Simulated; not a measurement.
Program: an electronic-structure code.

A structure relaxed at PBE0-D4/def2-TZVP, charge 0, multiplicity 1:

Cartesian coordinates in Å:
```
C -1.015 0.323 -1.009
Si 0.071 -0.010 0.442
O -0.712 -1.064 1.411
F 0.344 1.367 1.206
Te 2.322 -0.962 -0.093
H -1.196 -0.598 -1.565
H -0.547 1.045 -1.680
H -1.975 0.725 -0.673
H -0.248 -1.386 2.187
H 2.956 0.562 -0.227
```

Problem. Give its formula and SMILES.

Solution. CH5FOSiTe, `C[Si](O)(F)[TeH]`.

Problem. Summarise the bond lengths by kind.

Solution. 1 × C–Si 1.842 Å; 3 × C–H 1.091 to 1.093 Å; 1 × O–Si 1.632 Å; 1 × F–Si 1.599 Å; 1 × Si–Te 2.501 Å; 1 × H–O 0.959 Å; 1 × H–Te 1.656 Å.

Wall-clock time of a run on this molecule (10 atoms): PBE0-D4/def2-TZVP relaxation, 35 s. It ran on 4 threads of AMD EPYC 9R14. The host was shared, and the program was a development build.
